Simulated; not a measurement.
Born–Oppenheimer molecular dynamics of Ge2H6 (8 atoms, charge 0, multiplicity 1). It starts from a relaxed structure.

Method: RKS PBE/def2-SVP.

* ensemble: NVT, Langevin thermostat
* time step: 0.5 fs
* steps asked: 166
* set temperature: 700 K
* friction: 0.001 /fs
* seed: 497841

First frame:

```xyz
8
Properties=species:S:1:pos:R:3
Ge 0.000 0.000 -0.018
Ge 0.001 0.000 2.419
H -1.435 -0.236 2.961
H 0.923 -1.124 2.963
H 0.513 1.361 2.963
H 1.441 0.198 -0.560
H -0.892 1.148 -0.562
H -0.549 -1.347 -0.562
```

Q: What does the run give?

A: All steps were run.

- steps done: 166
- time covered: 83 fs
- mean temperature over the second half: 380 K
- spread of the potential energy over the second half: 12.2 meV per atom
- mean potential energy of the second half above the start: 44.9 meV per atom

The mean temperature of the second half is 46 % below the set value. A run of 0.083 ps of so small a system gives no equilibrium averages.

Q: What happens to the structure?

A: The same pairs are bonded in the first frame and the last. Pairs count as bonded within 1.25 times the sum of covalent radii (0.12 Å more for H–H). This is one draw of velocities; another would differ in detail.

Q: How do temperature and energy run in time?

A: 
```csv
time (fs),T (K),potential energy less start (eV)
0.0,612,0.000
4.0,348,0.256
8.0,302,0.322
12.0,152,0.497
16.0,401,0.245
20.0,345,0.311
24.0,440,0.214
28.0,239,0.432
32.0,453,0.229
36.0,397,0.295
40.0,483,0.182
44.0,234,0.459
48.0,313,0.372
52.0,226,0.461
56.0,536,0.168
60.0,436,0.271
64.0,542,0.198
68.0,273,0.499
72.0,464,0.342
76.0,308,0.491
80.0,461,0.316
```

The run took 3.6 min on 2 threads of Arm Neoverse V1, on a shared host, peak memory 0.13 GiB.
